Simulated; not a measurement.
CH4AlNO (`N=C[O][AlH2]`). Total charge 0; spin multiplicity 1.

```xyz
8

N    -0.433    0.834    1.692
C    -1.046    0.247    0.762
O    -0.619   -0.025   -0.478
Al    0.828   -0.545   -1.222
H     0.510    1.106    1.414
H    -2.071   -0.087    0.928
H     0.781   -0.594   -2.793
H     2.050   -0.935   -0.303
```

**Question.** What are the harmonic wavenumbers in cm⁻¹ at PBE0-D4/def2-TZVP (finite differences of forces, unscaled)? (Estimate.)

**Answer.** The program gave: 49, 122, 162, 524, 609, 624, 694, 777, 885, 1075, 1152, 1276, 1409, 1725, 1958, 1985, 3133, 3476.

**Question.** Is this a minimum?

**Answer.** Yes, all 18 modes are real.

**Question.** Give the ideal-gas thermochemistry at 298.15 K and 1 bar (rigid rotor, harmonic oscillator; point group C1, symmetry number 1).

**Answer.** Zero-point energy 129.4 kJ/mol; H(298) − E = 147.2 kJ/mol; entropy 319.6 J/(mol·K), of which translation 162.4, rotation 103.9, vibration 53.4; G(298) − E = 51.9 kJ/mol. Modes under 100 cm⁻¹ are hindered rotations or soft bends, so the harmonic entropy is rough.

Wall times of runs on this molecule (8 atoms): PBE0-D4/def2-TZVP vibrational analysis, 99 s; PBE0-D4/def2-TZVP relaxation, 1.9 min. They ran on 2 threads of Arm Neoverse V1. The hosts were shared, so the times are rough. The program was a development build.
